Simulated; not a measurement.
Reaction (redistribution): `OBCS[SiH3]` + `OC[NH][GeH3]` → `OBNCO` + `[SiH3]S[CH2][GeH3]`

Isolated molecules relaxed with PBE0-D4/def2-TZVP; ΔE leaves out vibrations. CCSD(T)/CBS adds triple-zeta CCSD(T) − MP2 to the extrapolated MP2 energy (def2 sets, frozen cores). This one scheme is used for every species. Functionals use def2-TZVPP. For Ge outer-core shells are correlated without core-valence functions, which leaves a few kJ/mol of doubt a bond. Scalar relativity is left out up to krypton. Each species was taken in one conformer, which may not be the lowest.

`OBCS[SiH3]`:

```xyz
12

O     1.708   -0.926   -2.220
B     0.494   -0.450   -1.866
C     0.116   -0.444   -0.342
S    -0.545    1.207    0.080
Si   -0.859    0.908    2.159
H     1.862   -0.908   -3.168
H    -0.272   -0.055   -2.704
H     0.976   -0.683    0.287
H    -0.667   -1.190   -0.163
H    -1.815   -0.209    2.392
H     0.415    0.575    2.851
H    -1.414    2.175    2.695
```

`OC[NH][GeH3]`:

Z-matrix (Å, degrees):
```
C
N 1 1.418
O 1 1.426 2 110.9
H 1 1.098 2 108.8 3 120.6
H 1 1.098 2 109.3 3 -121.3
Ge 2 1.850 1 117.8 3 -61.6
H 2 1.011 1 111.6 3 72.3
H 3 0.962 1 108.9 2 174.9
H 6 1.538 2 106.4 1 -165.6
H 6 1.536 2 105.5 1 -47.4
H 6 1.541 2 114.6 1 73.8
```

`OBNCO`:

Cartesian coordinates in Å:
```
O 1.000 -2.204 -0.724
B 0.108 -1.178 -0.587
N 0.444 0.099 -0.101
C -0.483 1.176 0.081
O -0.727 1.477 1.433
H 1.899 -1.994 -0.463
H -1.026 -1.394 -0.906
H 1.380 0.315 0.213
H -1.405 0.908 -0.446
H -0.095 2.103 -0.347
H -1.096 0.691 1.847
```

`[SiH3]S[CH2][GeH3]`:

```xyz
12

Si   -0.321   -0.701   -2.376
S     0.083   -1.216   -0.353
C     0.016    0.444    0.380
Ge    0.351    0.333    2.315
H    -0.307   -1.965   -3.153
H    -1.648   -0.039   -2.495
H     0.711    0.234   -2.898
H     0.773    1.090   -0.071
H    -0.967    0.891    0.219
H     1.740   -0.275    2.557
H     0.293    1.751    2.907
H    -0.725   -0.547    2.967
```

```
             level  ΔE (kJ/mol)
           ωB97M-V        -94.0
            r2SCAN        -95.9
    MP2/def2-TZVPP        -95.4
SCS-MP2/def2-QZVPP        -93.2
```

(1) What does CCSD(T)/CBS give? (Estimate.)

Largest T1 diagnostic among the species: 0.012.

Results:

(1) The calculation gave: -95.0 kJ/mol. The listed levels differ from it by 1.0, -0.9, -0.4, 1.8 kJ/mol.

In def2-TZVPP, CCSD(T) changes the Hartree–Fock value by −3.3 kJ/mol (the triples alone add −0.4 kJ/mol) and MP2 changes it by −5.0 kJ/mol.

CCSD(T)/CBS has its own doubt, a few kJ/mol and more with outer-core shells, so smaller differences from it don't rank the levels.

Wall times of runs on species here (11 to 12 atoms): PBE0-D4/def2-TZVPP single point (4 runs), 3 to 4.9 s each on 2 to 4 threads; B97M-V/def2-TZVPP single point (2 runs), 12 to 13 s each on 4 threads; PBE0-D4/def2-TZVP relaxation (4 runs), 23 to 39 s each on 2 to 4 threads, plus one NVIDIA H100 GPU for one of the runs; MP2/def2-QZVPP single point (3 runs), 26 to 60 s each on 4 threads; CCSD(T)/def2-TZVPP single point (4 runs), 13 s to 3.7 min each on 2 to 4 threads, plus one NVIDIA H100 GPU for one of the runs; PBE0-D4/def2-TZVP vibrational analysis (2 runs), 3.5 to 5.4 min each on 4 threads. They ran on various AMD EPYC, Arm Neoverse and Intel Xeon processors (where recorded). Some hosts and some GPUs were shared with other jobs. The program was a development build.
